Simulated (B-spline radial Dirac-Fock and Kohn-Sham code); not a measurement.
The L2-M23M23 Auger spectrum of Fm⁷⁹⁺

System: Fm⁷⁹⁺, [Ar] 3d3.

The run's input, task.json:

```json
{"items": [{
  "Z": 100,
  "q": 79,
  "cfg": [[1, 0, 2], [2, 0, 2], [2, 1, 6], [3, 0, 2], [3, 1, 6], [3, 2, 3]],
  "A": 257,
  "rrms": 5.8852,
  "do": ["binding", "quiet", "double"]
}]}
```

Run with: `python xray_run.py task.json out`

Calculated with an atomic code on a B-spline grid, using relaxed Dirac-Fock hole states (ΔSCF) with Breit and QED corrections and a finite nucleus. The two-hole levels come from diagonalising the Coulomb interaction among the jj configurations; intensities are independent-particle Coulomb rates. Kinetic energies are from the vacuum level. Correlation and solid-state effects are left out. Open outer shells are spectators and are not coupled to the holes.

| kinetic energy (eV) | J | leading jj holes (weight) | leading LS term (weight) | intensity (%) |
| --- | --- | --- | --- | --- |
| 7534.8 | 0 | M2M2 (1.00) | ³P0 (0.66) | 29.8 |
| 9091.1 | 2 | M2M3 (1.00) | ¹D2 (0.67) | 47.3 |
| 9105.3 | 1 | M2M3 (1.00) | ³P1 (1.00) | 21.9 |
| 10616.1 | 0 | M3M3 (1.00) | ¹S0 (0.66) | 0.5 |
| 10645.2 | 2 | M3M3 (1.00) | ³P2 (0.67) | 0.4 |

The strongest line, by its leading LS label ¹D2, lies at 9091.1 eV. The mean weight of the leading component is 1.00 in jj and 0.73 in LS coupling, so jj labels describe these levels better.
